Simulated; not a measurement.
CaCl2 (SMILES [Cl][Ca][Cl]), singlet, at a GFN2-xTB geometry (such geometries of metal compounds can be far from the true shape).

Here is a job for the program.
Input:
```yaml
crystal:
  periodic: [false, false, false]
  atoms:
    - {symbol: Ca, position_ang: [0.20833325, -0.77248415, -0.00231624]}
    - {symbol: Cl, position_ang: [1.27221329, 0.83465715, -1.36523888]}
    - {symbol: Cl, position_ang: [-1.51731124, 0.07414773, 1.36796387]}
basis:
  gaussian:
    orbitals: 6-31G*
hamiltonian:
  xc: hf
```

Task: What does this run give for the total energy, number of basis functions?

Result: 
```
Item                               Value
-------------------------  -------------
total energy               -1595.8573 Eh
number of basis functions             73
```
